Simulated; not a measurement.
Program: an electronic-structure code. Geometries: PBE0-D4/def2-TZVP. ΔE: electronic, gas phase. CCSD(T)/CBS adds triple-zeta CCSD(T) − MP2 to the extrapolated MP2 energy (def2 sets, frozen cores). This one scheme is used for every species. Scalar relativity is left out up to krypton. One conformer a species, not always the lowest.

Consider the ligand exchange at a Zn–O bond: `[SiH3][O][Zn][SH]` + H₂S → `[SH][Zn][SH]` + `O[SiH3]`.

```json
{"species": "`[SiH3][O][Zn][SH]`", "CCSD(T)/CBS(def2) energy (Eh)": "-2542.90887"}
{"species": "H₂S", "CCSD(T)/CBS(def2) energy (Eh)": "-398.97279"}
{"species": "`[SH][Zn][SH]`", "CCSD(T)/CBS(def2) energy (Eh)": "-2575.20405"}
{"species": "`O[SiH3]`", "CCSD(T)/CBS(def2) energy (Eh)": "-366.69042"}
```

Q: Work out ΔE.

A: ΔE = (-2575.20405) + (-366.69042) − (-2542.90887) − (-398.97279) = -0.01281 Eh = -33.6 kJ/mol.

Largest T1 diagnostic among the species: 0.015.

Leaving LDA and LC-ωPBE aside and taking each functional with its dispersion term where it has one, the values, not all of them listed here, spread over 13.7 kJ/mol, from HSE06-D4 to CAM-B3LYP-D4. At CCSD(T), def2-SVP lies +24.8 kJ/mol from the extrapolated value and def2-TZVPP +5.5 kJ/mol.

Wall times of runs on species here (3 to 8 atoms): CCSD(T)/def2-SVP single point (2 runs), 0.15 to 0.4 s each on 2 threads; PBE0-D4/def2-TZVP vibrational analysis (4 runs), 2.9 s to 2.1 min each on 2 to 4 threads. The processor was Intel Xeon 6975P-C (where recorded). Some hosts were shared with other jobs. The program was a development build.
